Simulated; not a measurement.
Abstraction of Cl: C2H2Cl2Si + MgCl → C2H2ClSi + MgCl2

Species: C2H2Cl2Si `C#C[SiH](Cl)Cl`, singlet; MgCl, doublet; C2H2ClSi `C#C[SiH]Cl`, doublet; MgCl2 `[Cl][Mg][Cl]`, singlet. A radical takes Cl: the energy is the difference in strength between the Si–Cl bond broken and the Mg–Cl bond made.

Shapes, held fixed at every level: PBE0-D4/def2-TZVP. Programs: an electronic-structure code. The zero-point and thermal change to 298 K, harmonic and unscaled (PBE0-D4/def2-TZVP), is -2.8 kJ/mol.

Question: Estimate ΔH(298 K) of this reaction.

Answer: The highest level, CCSD(T)/def2-TZVPP, gives ΔH(298 K) = +6.4 kJ/mol; the levels span -2.1 to +15.0. They disagree on the sign: 6 of 8 are positive. The column of differences is taken from that level and isn't an error. No measured value is set beside it here. Spin contamination: C2H2ClSi (⟨S²⟩ up to 0.83). Open shells run unrestricted. Outer-core shells of Mg are correlated in most correlated rows, in sets that cover them unevenly.

```tsv
level	kind	ΔH(298 K) (kJ/mol)	less CCSD(T)/def2-TZVPP
MP2/def2-SVP	perturbation theory	+10.6	+4.2
SPW92/def2-TZVPP	LDA	+15.0	+8.6
B3LYP-D4/def2-TZVPP	global hybrid	-2.1	-8.5
PBE0-D4/def2-TZVPP	global hybrid	+3.9	-2.5
wB97X-V/def2-TZVPP	range-separated hybrid	+1.6	-4.8
B2PLYP/def2-TZVPP	double hybrid	-1.3	-7.7
CCSD/def2-TZVPP	coupled cluster or CI	+3.4	-3.0
CCSD(T)/def2-TZVPP	coupled cluster or CI	+6.4	0.0
```

Timing: 32 timed runs behind this (inputs of 2 to 7 atoms) took 0.3 s to 4.8 min of wall time each (median 4.2 s), on 2 threads (processor not recorded). Of these: CCSD(T)/def2-SVP single point (4 runs), 0.35 to 9.5 s each; CCSD(T)/def2-TZVPP single point (4 runs), 1.7 s to 3.6 min each. Each time covers all that its run computed. The program was a development build.
